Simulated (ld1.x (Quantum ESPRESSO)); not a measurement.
# An odd input for ld1.x (Quantum ESPRESSO) 7.5 (palladium)

Command:

```bash
ld1.x < Pd.in > Pd.out
```

Input:

```
&input
   title='Pd', zed=46., rel=1, dft='PZ', iswitch=3,
   config='[Kr] 4d10 5s0 5p0',
   nld=3, rlderiv=2.00, eminld=-8.0, emaxld=5.0, deld=0.04
 /
 &inputp
   pseudotype=2, lpaw=.true., tm=.true., lloc=-2, rcloc=1.25,
   nlcc=.false.,
   which_augfun='BESSEL', rmatch_augfun=0.95,
   file_pseudopw='Pd.UPF', file_wfcaegen='ae.wfc', file_wfcncgen='nc.wfc', file_beta='beta', file_chi='chi', file_wfcusgen='us.wfc'
 /
6
4S  1  0   2.00   0.00  1.25  1.50  0.0
5S  2  0   0.00   0.00  1.25  1.50  0.0
4P  2  1   6.00   0.00  1.40  1.60  0.0
5P  3  1   0.00   0.00  1.40  1.60  0.0
4D  3  2  10.00   0.00  1.40  1.85  0.0
4D  3  2   0.00   4.60  1.40  1.85  0.0
 &test
   configts(1)='4s2 4p6 4d10 5s0 5p0'
 /
```

This is an input that runs to its end, with one change: pseudotype changed from 3 to 2. The unchanged file is no sound one. The ghost test of this file was not conclusive. Its overlap operator is not positive definite in a basis up to 400 Ry (lowest eigenvalue s -0.16, p -0.18), so the file is unfit for use: the generalised eigenproblem breaks down once the basis is large enough, and its test numbers describe a broken file.

Task: How does the run end?

Result: The program refuses the input: "ld1_readin: please start from a US for generating a PAW dataset".

```
Program LD1 v.7.5

 %%%%%%%%%%%%%%%%%%%%%%%%%%%%%%%%%%%%%%%%%%%%%%%%%%%%%%%%%%%%%%%%%%%%%%%%%%%%%%
     Error in routine ld1_readin (2):
     please start from a US for generating a PAW dataset
 %%%%%%%%%%%%%%%%%%%%%%%%%%%%%%%%%%%%%%%%%%%%%%%%%%%%%%%%%%%%%%%%%%%%%%%%%%%%%%

     stopping ...
```
